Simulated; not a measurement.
Reactions of BrH5OSi2 (`O[SiH2][SiH2]Br`).

Computed with an electronic-structure code on PBE0-D4/def2-TZVP structures; ΔE is electronic, products minus reactants. CCSD(T)/CBS is the MP2 limit (def2-TZVPP, def2-QZVPP) plus CCSD(T) − MP2 in def2-TZVPP, frozen cores. This one scheme is used for every species. Double bonds are as drawn, so ΔE can hold a change between cis and trans. DFT in def2-TZVPP. For Br, Se outer-core shells are correlated without core-valence functions, which leaves a few kJ/mol of doubt a bond. Scalar relativity is left out up to krypton. Each species was taken in one conformer, which may not be the lowest.

```
                                                                         reaction  CCSD(T)/CBS(def2) (eV)
      `O[SiH2][SiH2]Br` + `N[Si](O)(Cl)Cl` → `O[SiH2]N[Si](O)(Cl)Cl` + `[SiH3]Br`                       ?
                                 `O[SiH2][SiH2]Br` + H₂S → `O[SiH2][SiH2]S` + HBr                    0.39
                            `O[SiH2][SiH2]Br` + `CBr` → `BrC[SiH2]Br` + `O[SiH3]`                   -0.06
                                            `O[SiH2][SiH2]Br` → `[SiH3]O[SiH2]Br`                       ?
                           `O[SiH2][SiH2]Br` + H₂Se → `[SeH][SiH2]Br` + `O[SiH3]`                       ?
                  `O[SiH2][SiH2]Br` + `C=C(O)CO` → `OC[SiH2][SiH2]O` + `C=C(O)Br`                    1.74
`O[SiH2][SiH2]Br` + `C=N/C(F)=C/[SiH3]` → `C=N[SiH2][SiH2]O` + `F/C(Br)=C\[SiH3]`                    1.13
                    `O[SiH2][SiH2]Br` + `OC1=CN1` → `Br[SiH2]C1=CN1` + `O[SiH2]O`                   -2.20
                              `O[SiH2][SiH2]Br` + CH₃OH → `CO[SiH2][SiH2]O` + HBr                    0.18
                          `O[SiH2][SiH2]Br` + `OC=S` → `O[SiH2]OC=S` + `[SiH3]Br`                   -1.11
```

Question: Fill in the missing values. (Estimate.)

Answer: the program gave: `O[SiH2][SiH2]Br` + `N[Si](O)(Cl)Cl` → `O[SiH2]N[Si](O)(Cl)Cl` + `[SiH3]Br`: -0.85 eV; `O[SiH2][SiH2]Br` → `[SiH3]O[SiH2]Br`: -1.26 eV; `O[SiH2][SiH2]Br` + H₂Se → `[SeH][SiH2]Br` + `O[SiH3]`: -0.69 eV.

Largest T1 diagnostic: 0.018, for `OC=S`.

Wall-clock times of runs on species here (2 to 13 atoms): PBE0-D4/def2-TZVPP single point (26 runs), 0.25 to 4.6 s each on 2 to 4 threads, plus one NVIDIA H100 GPU for 2 of the runs; PBE0-D4/def2-TZVP vibrational analysis (20 runs), 2.9 s to 3.7 min each on 2 to 4 threads, plus one NVIDIA H100 GPU for one of the runs. They ran on various AMD EPYC, Arm Neoverse and Intel Xeon processors (where recorded). Some hosts and some GPUs were shared, and the program was a development build.
